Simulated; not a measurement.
Reactions of CH₃ClIIn (`[CH3][In]([Cl])[I]`).

Gas-phase electronic energies from the program, PBE0-D4/def2-TZVP geometries. CCSD(T)/CBS is the MP2 limit (def2-TZVPP, def2-QZVPP) plus CCSD(T) − MP2 in def2-TZVPP, frozen cores. This one scheme is used for every species, atoms too. DFT in def2-TZVPP. Open shells (•) are unrestricted, without spin–orbit coupling. Spin–orbit coupling would lower the free atoms: a little for C, Cl; strongly for I, In. def2 core potentials past Kr. Bonds to Br, I, In, Se are less sure, by a few kJ/mol each and by 10 to 20 or more in all where they break to atoms, as the def2 sets lack core-valence functions. Scalar relativity is left out up to krypton. One conformer a species, not always the lowest.

| reaction | r2SCAN-D4 (kcal/mol) |
| --- | --- |
| `[CH3][In]([Cl])[I]` + H–F → `[CH3][In]([F])[I]` + HCl | 12.2 |
| `[CH3][In]([Cl])[I]` + `N#C[SiH2]Cl` → `[CH3][In]([Cl])[C]#N` + `Cl[SiH2]I` | 15.5 |
| `[CH3][In]([Cl])[I]` → C• + Cl• + 3 H• + I• + In• | 506.6 |
| `[CH3][In]([Cl])[I]` + `[CH3][Al]([F])[F]` → `[CH3][In]([F])[Cl]` + `[CH3][Al]([F])[I]` | 27.3 |
| `[CH3][In]([Cl])[I]` + H₂ → `[Cl][InH][I]` + CH₄ | -8.2 |
| `[CH3][In]([Cl])[I]` + `FC1C=C1[SiH3]` → `[CH3][In]([F])[I]` + `[SiH3]C1=CC1Cl` | 11.0 |
| `[CH3][In]([Cl])[I]` + HCl → `[Cl][In]([Cl])[I]` + CH₄ | -28.8 |
| `[CH3][In]([Cl])[I]` → `[CH2]` (triplet) + `[Cl][InH][I]` | 106.9 |
| `[CH3][In]([Cl])[I]` + H₂Se → `[CH3][In]([Cl])[SeH]` + HI | 7.9 |
| `[CH3][In]([Cl])[I]` + HBr → `[CH3][In]([Cl])[Br]` + HI | 2.3 |

Give the CCSD(T)/CBS values in the same order. (Best estimate.)

The calculation gave: 13.9, 14.9, 509.0, 28.9, -6.8, 10.1, -27.6, 113.4, 8.5, 3.2 kcal/mol.

Largest T1 diagnostic: 0.015, for In•.

Wall times of runs on species here (2 to 10 atoms): PBE0-D4/def2-TZVPP single point (22 runs), 0.05 to 13 s each on 2 to 4 threads; PBE0-D4/def2-TZVP vibrational analysis (20 runs), 0.15 s to 3.6 min each on 2 to 4 threads, plus one NVIDIA H100 GPU for one of the runs. They ran on various AMD EPYC and Arm Neoverse processors (where recorded). Some hosts and some GPUs were shared, so the times are rough. The program was a development build.
